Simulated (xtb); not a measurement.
CHO, charge +1, singlet, from a rough starting geometry (a state made from the parent by changing its charge); xtb with GFN2-xTB.

xtb was given this input:
```
$ xtb mol.xyz --gfn 2 --chrg 1 --opt vtight --json

# file mol.xyz
3

C      0.03968926     0.02777987    -0.00827798
O      1.10133858    -0.05902367    -0.02062519
H     -1.09597970     0.05170700     0.00714745
```

### Question
Predict the main parts of the log of this xtb run.

### Answer

```
   ID    Z sym.   atoms
    1    6 C      1
    2    8 O      2
    3    1 H      3

           -------------------------------------------------
          |                Calculation Setup                |
           -------------------------------------------------

           -------------------------------------------------
          |                 G F N 2 - x T B                 |
           -------------------------------------------------

          ...................................................
          :                      SETUP                      :
          :.................................................:
          :  # basis functions                   9          :
          :  # atomic orbitals                   9          :
          :  # shells                            5          :
          :  # electrons                        10          :
          :  max. iterations                   250          :
          :  Hamiltonian                  GFN2-xTB          :
          :  restarted?                      false          :
          :  GBSA solvation                  false          :
          :  PC potential                    false          :
          :  electronic temp.          300.0000000     K    :
          :  accuracy                    1.0000000          :
          :  -> integral cutoff          0.2500000E+02      :
          :  -> integral neglect         0.1000000E-07      :
          :  -> SCF convergence          0.1000000E-05 Eh   :
          :  -> wf. convergence          0.1000000E-03 e    :
          :  Broyden damping             0.4000000          :
          :  net charge                          1          :
          :  unpaired electrons                  0          :
          ...................................................

 iter      E             dE          RMSdq      gap      omega  full diag
   1     -6.2203685 -0.622037E+01  0.103E+01    7.71       0.0  T
   2     -6.2350624 -0.146939E-01  0.686E+00    7.76       1.0  T
   3     -6.2308622  0.420019E-02  0.307E+00    7.42       1.0  T
   4     -6.2422121 -0.113499E-01  0.182E-01    7.39       1.0  T
   5     -6.2422387 -0.266478E-04  0.183E-02    7.44       3.2  T
   6     -6.2422389 -0.159985E-06  0.862E-03    7.43       6.7  T
   7     -6.2422389 -0.741024E-08  0.771E-04    7.43      74.8  T
   8     -6.2422389 -0.220529E-09  0.270E-04    7.43     213.7  T

   *** convergence criteria satisfied after 8 iterations ***

[...]
         :: total energy              -6.119408169949 Eh    ::
 * total energy  :    -6.1194082 Eh     change       -0.1376570E-09 Eh
 * total energy  :    -6.1217908 Eh     change       -0.2382611E-02 Eh
 * total energy  :    -6.1220462 Eh     change       -0.2553944E-03 Eh
 * total energy  :    -6.1220899 Eh     change       -0.4375534E-04 Eh
 * total energy  :    -6.1221088 Eh     change       -0.1883981E-04 Eh
 * total energy  :    -6.1221193 Eh     change       -0.1053723E-04 Eh
 * total energy  :    -6.1221197 Eh     change       -0.4205622E-06 Eh
 * total energy  :    -6.1221198 Eh     change       -0.4251942E-07 Eh
   *** GEOMETRY OPTIMIZATION CONVERGED AFTER 8 ITERATIONS ***
         :: total energy              -6.122119771155 Eh    ::
[...]
         4        2.0000           -0.9861019             -26.8332
         5        2.0000           -0.8957744             -24.3753 (HOMO)
         6                         -0.6310262             -17.1711 (LUMO)
         7                         -0.6310262             -17.1711
         8                         -0.2491050              -6.7785
         9                          0.8642280              23.5168
      -------------------------------------------------------------
                  HL-Gap            0.2647482 Eh            7.2042 eV
             Fermi-level           -0.7634003 Eh          -20.7732 eV

     #   Z          covCN         q      C6AA      α(0)
     1   6 C        1.779     0.334    23.793     7.885
     2   8 O        0.856     0.330    11.353     4.517
     3   1 H        0.924     0.337     0.609     1.221

 Mol. C6AA /au·bohr⁶  :         80.840072
 Mol. C8AA /au·bohr⁸  :       1928.175040
 Mol. α(0) /au        :         13.623110

Wiberg/Mayer (AO) data.
largest (>0.10) Wiberg bond orders for each atom

 ---------------------------------------------------------------------------
     #   Z sym  total        # sym  WBO       # sym  WBO       # sym  WBO
 ---------------------------------------------------------------------------
     1   6 C    3.701 --     2 O    2.843     3 H    0.859
     2   8 O    2.871 --     1 C    2.843
     3   1 H    0.887 --     1 C    0.859
 ---------------------------------------------------------------------------

Topologies differ in total number of bonds
Writing topology from bond orders to xtbtopo.mol

molecular dipole:
                 x           y           z       tot (Debye)
 q only:        0.013       0.014      -0.014
   full:       -0.128       0.021      -0.012       0.332
molecular quadrupole (traceless):
                xx          xy          yy          xz          yz          zz
 q only:        2.837      -0.214      -1.414      -0.054       0.002      -1.424
  q+dip:        3.892      -0.297      -1.939      -0.071       0.003      -1.953
   full:        1.907      -0.147      -0.950      -0.034       0.001      -0.957

optimized geometry written to: xtbopt.xyz

           -------------------------------------------------
          | TOTAL ENERGY               -6.122119771155 Eh   |
          | GRADIENT NORM               0.000022187878 Eh/α |
          | HOMO-LUMO GAP               7.204165637573 eV   |
           -------------------------------------------------
```
